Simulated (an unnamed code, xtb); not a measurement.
Highest harmonic wavenumber: GFN2-xTB against B3LYP (VWN5) for 8 species with Si–H bonds (cm⁻¹; each level at its own relaxed geometries; xtb for GFN2-xTB; the unnamed code for the rest; where no basis is named, def2-TZVP; DFT functionals carry a dispersion term only where D3 is named).

```csv
species,quantity,GFN2-xTB
"ClH5OSi2 (SMILES [SiH3]O[SiH2]Cl), singlet",highest mode,2328
"neopentasilane (SMILES [SiH3][Si]([SiH3])([SiH3])[SiH3]), singlet",highest mode,2243
"[H8NSi3]+ (SMILES [SiH2]=[N+]([SiH3])[SiH3]), singlet",highest mode,2394
"CH6F2Si2 (SMILES FC(F)([SiH3])[SiH3]), singlet",highest mode,2323
"Cl2H4OSi2 (SMILES [SiH3]O[SiH](Cl)Cl), singlet",highest mode,2370
"C2H5FSi2 (SMILES FC1=C([SiH3])[SiH2]1), singlet",highest mode,2340
"Cl2H2O2Si2, Cl[Si@H]1O[Si@H](Cl)O1 (C2h), singlet",highest mode,2484
"CH8Si3, [SiH2]=C([SiH3])[SiH3] (C2v), singlet",highest mode,2283
```

### Question
Predict the sign and size of the difference between GFN2-xTB and B3LYP (VWN5) for these rows.

### Answer
Over these rows GFN2-xTB lies above B3LYP (VWN5) in 8 and below it in 0. Mean signed difference +63.1 cm⁻¹ (median +54.2), mean absolute 63.1 cm⁻¹. Range: +10 (CH8Si3, [SiH2]=C([SiH3])[SiH3] (C2v), singlet) to +164 (Cl2H2O2Si2, Cl[Si@H]1O[Si@H](Cl)O1 (C2h), singlet); nearest: CH8Si3, [SiH2]=C([SiH3])[SiH3] (C2v), singlet.

```json
[
 {"species": "CH8Si3, [SiH2]=C([SiH3])[SiH3] (C2v), singlet", "quantity": "highest mode", "GFN2-xTB": "2283", "PBE": "2208", "B3LYP (VWN5)": "2274", "GFN2-xTB − B3LYP (VWN5)": "+10"},
 {"species": "neopentasilane (SMILES [SiH3][Si]([SiH3])([SiH3])[SiH3]), singlet", "quantity": "highest mode", "GFN2-xTB": "2243", "PBE": "2164", "B3LYP (VWN5)": "2221", "GFN2-xTB − B3LYP (VWN5)": "+22"},
 {"species": "[H8NSi3]+ (SMILES [SiH2]=[N+]([SiH3])[SiH3]), singlet", "quantity": "highest mode", "GFN2-xTB": "2394", "PBE": "2280", "B3LYP (VWN5)": "2353", "GFN2-xTB − B3LYP (VWN5)": "+41"},
 {"species": "ClH5OSi2 (SMILES [SiH3]O[SiH2]Cl), singlet", "quantity": "highest mode", "GFN2-xTB": "2328", "PBE": "2211", "B3LYP (VWN5)": "2275", "GFN2-xTB − B3LYP (VWN5)": "+53"},
 {"species": "Cl2H4OSi2 (SMILES [SiH3]O[SiH](Cl)Cl), singlet", "quantity": "highest mode", "GFN2-xTB": "2370", "PBE": "2246", "B3LYP (VWN5)": "2315", "GFN2-xTB − B3LYP (VWN5)": "+56"},
 {"species": "CH6F2Si2 (SMILES FC(F)([SiH3])[SiH3]), singlet", "quantity": "highest mode", "GFN2-xTB": "2323", "PBE": "2198", "B3LYP (VWN5)": "2260", "GFN2-xTB − B3LYP (VWN5)": "+64"},
 {"species": "C2H5FSi2 (SMILES FC1=C([SiH3])[SiH2]1), singlet", "quantity": "highest mode", "GFN2-xTB": "2340", "PBE": "2182", "B3LYP (VWN5)": "2245", "GFN2-xTB − B3LYP (VWN5)": "+95"},
 {"species": "Cl2H2O2Si2, Cl[Si@H]1O[Si@H](Cl)O1 (C2h), singlet", "quantity": "highest mode", "GFN2-xTB": "2484", "PBE": "2246", "B3LYP (VWN5)": "2320", "GFN2-xTB − B3LYP (VWN5)": "+164"}
]
```

Modes are matched by rank, not by symmetry. B3LYP (VWN5) is itself an approximate functional, so these are differences between two approximations. How the rows were picked: each rests on the lowest structure that B3LYP (VWN5) found for a species, here main-group singlets alone with hydrogen on one element at most, and only if it has the bonds drawn (isomer and cluster sets apart). 18 such values of this class stand on points that pass the checks (modes over 15 cm⁻¹, clear bonding, no singlet with degenerate open orbitals and, where defined, T1 under 0.022 for singlets or 0.03 for open shells and <S²> within 0.1 of the pure value); species with a large T1 in CCSD(T) are not taken. For 8 of them GFN2-xTB reaches like points (same bonds, angles within 12°, torsions within 30°, angle sums at three-coordinate atoms within 8°) that pass too; the other 10 are left out, so the spread may be understated. All of them are shown. Differences are taken before rounding.
